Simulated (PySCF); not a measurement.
**Dipole moment and polarisability of B(CNMe)F3**

Species: B(CNMe)F3, C₂H₃BF₃N.
Structure used (PBE0-D3(BJ)/def2-SVP), in Å, numbered top down from 1:
```xyz
10
C2H3BF3N angstrom
B      0.0324   -0.0659   -2.2097
C      0.0146   -0.0192   -0.4529
N      0.0039    0.0072    0.7024
C     -0.0063    0.0486    2.1103
H     -1.0376   -0.0600    2.4731
H      0.4020    1.0097    2.4509
H      0.6082   -0.7718    2.5053
F      1.3585   -0.1564   -2.5095
F     -0.5563    1.1105   -2.5633
F     -0.6949   -1.1795   -2.5021
```

Level: CAM-B3LYP/def2-SVPD (PySCF), static field, nuclei fixed, core orbitals frozen in the response. The polarisability tensor in these axes (au):

```
x   37.98 -0.01 -0.23
y   -0.01 38.00  0.66
z   -0.23  0.66 63.39
```

Question: What are the eigenvalues, a third of the trace, and Δα (Δα² = ½Σ(αi − αj)² over the three pairs)?

Answer: Principal values 37.98, 37.98 and 63.41 au; mean 46.46 au = 6.88 Å³ = 7.66 × 10⁻⁴⁰ C²·m²/J; Δα = 25.43 au (55 % of the mean).

Question: What is the dipole moment, and where does it point?

Answer: (-0.08, 0.24, 8.87) D, 8.87 D in size, pointing from the negative to the positive side. Measured along this direction, the outermost atoms are F9, F10 and F8 at the negative end and H5, H7 and H6 at the positive end.

Question: How large is μ²/3kT at 250 K beside α?

Answer: In Gaussian units μ²/3kT = 760.45 Å³ against 6.88 Å³, a ratio of 110.47; the Debye molar polarisation (4π/3)N_A(α + μ²/3kT) is 1935.6 cm³/mol, leaving out the vibrational part.

Question: What are the principal values of the traceless quadrupole moment, Θ = ½Σq(3rr − r²1), about the centre of nuclear charge?

Answer: -7.53, -7.51, 15.05 D·Å. The values depend on the origin, since the dipole doesn't vanish. The electronic extent ⟨r²⟩ about the same centre is 927 bohr², a root-mean-square distance of 2.19 Å for the 54 electrons.

Question: What molar refraction does this α imply?

Answer: Lorentz–Lorenz: R = (4π/3)N_A α = 2.5225 cm³/(mol·Å³) × 6.88 Å³ = 17.4 cm³/mol, in the limit of long wavelengths.

Question: What would n − 1 = 2πNα be for an ideal gas of these molecules at 350 K and 1 atm, electronic part alone?

Answer: N = p/kT = 2.0968 × 10¹⁹ cm⁻³, so n − 1 = 2π × N × 6.88 × 10⁻²⁴ cm³ = 907 × 10⁻⁶ at long wavelengths, for an ideal gas.

Geometry: PBE0-D3(BJ)/def2-SVP; no solvent, vibrations or thermal averaging.

A run of the TDDFT CAM-B3LYP/def2-SVPD calculation behind this (10 atoms in its input) took 30 s on one thread of Arm Neoverse V2, with a peak memory of 0.83 GiB. The host was shared with other jobs.
